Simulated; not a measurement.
One change: `C[SiH](N)S` becomes `C[SiH](S)[AlH][OH]`.

PBE0-D4/def2-TZVP geometries, multiplicity 1. Each molecule was computed in one conformer, which needn't be the lowest. `C[SiH](S)[AlH][OH]` holds a close contact that its SMILES doesn't draw: Al···S 2.63 Å.

```json
{"property": "HOMO–LUMO gap (PBE0/def2-TZVPP) / eV", "`C[SiH](N)S`": "7.69"}
{"property": "size of the dipole moment (B3LYP/def2-TZVPP) / D", "`C[SiH](N)S`": "1.85"}
{"property": "HOMO–LUMO gap (ωB97M-V/def2-TZVPP) / eV", "`C[SiH](N)S`": "11.50"}
{"property": "LUMO energy (ωB97M-V/def2-TZVPP) / eV", "`C[SiH](N)S`": "2.18"}
{"property": "size of the dipole moment (PBE/def2-TZVPP) / D", "`C[SiH](N)S`": "1.81"}
{"property": "HOMO–LUMO gap (PBE/def2-TZVPP) / eV", "`C[SiH](N)S`": "5.53"}
```

Problem. Give the same properties after the change, and the shifts. (Estimate.)

Solution. The program gave:
```json
{"property": "HOMO–LUMO gap (PBE0/def2-TZVPP) / eV", "`C[SiH](S)[AlH][OH]`": "6.39", "shift": "-1.30"}
{"property": "size of the dipole moment (B3LYP/def2-TZVPP) / D", "`C[SiH](S)[AlH][OH]`": "1.72", "shift": "-0.13"}
{"property": "HOMO–LUMO gap (ωB97M-V/def2-TZVPP) / eV", "`C[SiH](S)[AlH][OH]`": "10.01", "shift": "-1.49"}
{"property": "LUMO energy (ωB97M-V/def2-TZVPP) / eV", "`C[SiH](S)[AlH][OH]`": "1.38", "shift": "-0.80"}
{"property": "size of the dipole moment (PBE/def2-TZVPP) / D", "`C[SiH](S)[AlH][OH]`": "1.72", "shift": "-0.09"}
{"property": "HOMO–LUMO gap (PBE/def2-TZVPP) / eV", "`C[SiH](S)[AlH][OH]`": "4.54", "shift": "-0.99"}
```

With PBE0 the HOMO rises by 0.45 eV and the LUMO falls by 0.84 eV, so the gap narrows by about 1.29 eV. PBE moves the HOMO by 0.23 eV and ωB97M-V by 0.70 eV. Dipoles are sizes alone; their direction can turn.

B3LYP here is the variant with VWN-RPA as its local correlation; programs differ in this.

Positive LUMOs are unbound, so they and the gaps depend on the basis.

Wall times of runs on species here (11 to 12 atoms): PBE0-D4/def2-TZVPP single point (2 runs), 2.1 to 4.2 s each; wB97M-V/def2-TZVPP single point (2 runs), 8.5 to 16 s each; PBE0-D4/def2-TZVP relaxation (2 runs), 23 to 50 s each. They ran on 4 threads of Arm Neoverse V2. The hosts were shared with other jobs. The program was a development build.
